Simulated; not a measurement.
```yaml
crystal:
  periodic: [false, false, false]
  atoms:
    - {symbol: C, position_ang: [0.554260, -1.918225, 2.191278]}
    - {symbol: S, position_ang: [-0.524350, -1.851689, 0.812384]}
    - {symbol: Al, position_ang: [-0.000900, -0.001853, 0.002245]}
    - {symbol: S, position_ang: [1.477749, 1.154732, 0.912354]}
    - {symbol: C, position_ang: [1.500862, 2.546755, -0.151079]}
    - {symbol: S, position_ang: [-0.956754, 0.692083, -1.717389]}
    - {symbol: C, position_ang: [-2.059339, -0.632486, -2.032150]}
    - {symbol: H, position_ang: [0.370239, -1.131210, 2.853944]}
    - {symbol: H, position_ang: [0.362238, -2.823944, 2.677514]}
    - {symbol: H, position_ang: [1.554824, -1.899762, 1.889797]}
    - {symbol: H, position_ang: [2.224646, 3.199938, 0.227207]}
    - {symbol: H, position_ang: [1.764749, 2.274320, -1.124993]}
    - {symbol: H, position_ang: [0.575440, 3.032455, -0.158505]}
    - {symbol: H, position_ang: [-2.597255, -0.375830, -2.891446]}
    - {symbol: H, position_ang: [-2.727789, -0.764665, -1.239638]}
    - {symbol: H, position_ang: [-1.540602, -1.522411, -2.209095]}
basis:
  gaussian: {orbitals: cc-pVTZ-DK}
hamiltonian: {xc: {name: HF}}
correlation: {method: mp2, frozen_orbitals: {C: 0}}
output: {forces: true}
```

```sh
$ dft run in.yaml --threads 2 --pin off --events-out ev --progress --plain --max-ram 22528MiB --backend cuda --devices 0, --max-vram 18GiB
```

Output, abridged:

```
Functional definition: HF
Error: "frozen_orbitals" has no count for S
```

Question: What is wrong with this run?

Answer: Frozen orbitals are typed for one element alone, and the program wants a count for each. The program refused the input.
